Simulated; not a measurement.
Species: a nucleus of charge 88.75 with 87 electrons. Configuration: [Rn] 7s1.

All-electron calculation, Dirac Kohn-Sham, PBE, spin-unpolarised, spherical densities, finite nucleus; Fermi nuclear charge, rms radius 5.6697 fm. Program: a radial shooting solver on a logarithmic mesh with Libxc functionals.

Energy parts (hartree):
total: -25587.9816
kinetic: 30738.2576
electron-nucleus: -65467.5265
Hartree: 9589.1012
exchange-correlation: -447.8140

Orbitals (lengths in bohr, moments of r in powers of bohr; <r^-3> diverges for s and p1/2; r(90%) holds 90 % of the orbital's charge):
| orbital | occ. | eigenvalue (hartree) | r(90%) | <r^-3> | <r> | <r^4> |
|---|---|---|---|---|---|---|
| 1s1/2 | 2 | -3897.256 | 0.0266 | - | 0.01439 | 2.371e-07 |
| 2s1/2 | 2 | -718.3175 | 0.0942 | - | 0.05971 | 0.00003276 |
| 2p1/2 | 2 | -692.3948 | 0.0818 | - | 0.04855 | 0.00001890 |
| 2p3/2 | 4 | -574.6116 | 0.0948 | 31020 | 0.05833 | 0.00003377 |
| 3s1/2 | 2 | -179.1855 | 0.229 | - | 0.1553 | 0.001169 |
| 3p1/2 | 2 | -167.2903 | 0.221 | - | 0.1461 | 0.0009966 |
| 3p3/2 | 4 | -140.4177 | 0.245 | 7574 | 0.1638 | 0.001523 |
| 3d3/2 | 4 | -121.1254 | 0.220 | 1342 | 0.1416 | 0.0009744 |
| 3d5/2 | 6 | -115.5731 | 0.227 | 1054 | 0.1468 | 0.001102 |
| 4s1/2 | 2 | -44.69897 | 0.486 | - | 0.3392 | 0.02427 |
| 4p1/2 | 2 | -39.37723 | 0.490 | - | 0.3381 | 0.02495 |
| 4p3/2 | 4 | -32.50454 | 0.541 | 1954 | 0.3739 | 0.03691 |
| 4d3/2 | 4 | -23.90129 | 0.553 | 321.7 | 0.3727 | 0.03982 |
| 4d5/2 | 6 | -22.62623 | 0.569 | 246.1 | 0.3836 | 0.04450 |
| 4f5/2 | 6 | -11.35656 | 0.590 | 58.93 | 0.3783 | 0.05190 |
| 4f7/2 | 8 | -11.03643 | 0.598 | 55.39 | 0.3839 | 0.05485 |
| 5s1/2 | 2 | -9.84928 | 1.02 | - | 0.7194 | 0.4721 |
| 5p1/2 | 2 | -7.84932 | 1.07 | - | 0.7529 | 0.5828 |
| 5p3/2 | 4 | -6.31658 | 1.19 | 433.5 | 0.8332 | 0.8747 |
| 5d3/2 | 4 | -3.39536 | 1.39 | 56.78 | 0.9530 | 1.637 |
| 5d5/2 | 6 | -3.17435 | 1.44 | 42.83 | 0.9828 | 1.857 |
| 6s1/2 | 2 | -1.86054 | 2.30 | - | 1.616 | 12.19 |
| 6p1/2 | 2 | -1.30866 | 2.61 | - | 1.818 | 20.29 |
| 6p3/2 | 4 | -1.06657 | 2.94 | 66.67 | 2.042 | 32.44 |
| 7s1/2 | 1 | -0.46975 | 5.44 | - | 3.834 | 379.7 |

The highest occupied level is 7s1/2 at -12.783 eV. The electron density at the nucleus is 4.745e+06 e/bohr^3. The density falls to 0.001 e/bohr^3 at r = 4.60 bohr. Summed over all electrons, <r^2> = 70.32 bohr^2, which gives a Langevin (diamagnetic) susceptibility term of -55.7 x 10^-6 cm^3/mol.

Timing: the run behind this took 0.21 s of wall time on one thread (processor not recorded).
